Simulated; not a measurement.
Task: The americium ion Am+, [Rn] 5f7 7s1. All-electron calculation, non-relativistic Kohn-Sham, PBE, spin-polarised, spherical densities, point nucleus. Program: a radial shooting solver on a logarithmic mesh with Libxc functionals. Every spin shell is full or empty, so the densities are truly spherical. Functionals are evaluated on that one density, not self-consistently. Rank these orbital-free kinetic functionals by their error against the exact value of the orbitals, and give that value: Thomas-Fermi, TF + vW, TF + vW/9, TF + vW/5, LC94, Perdew 92, Thakkar, DePristo-Kress.

Result: Exact: 27694.8 hartree. From best to worst, with 100 (|E| - |E exact|)/|E exact| (equal figures are ties): LC94 +0.04, DePristo-Kress -0.19, Perdew 92 -0.63, TF + vW/9 -0.64, Thakkar -0.81, TF + vW/5 +2.33, Thomas-Fermi -4.35, TF + vW +29.06.

The calculation behind this took 0.23 s of wall time on one thread (processor not recorded).
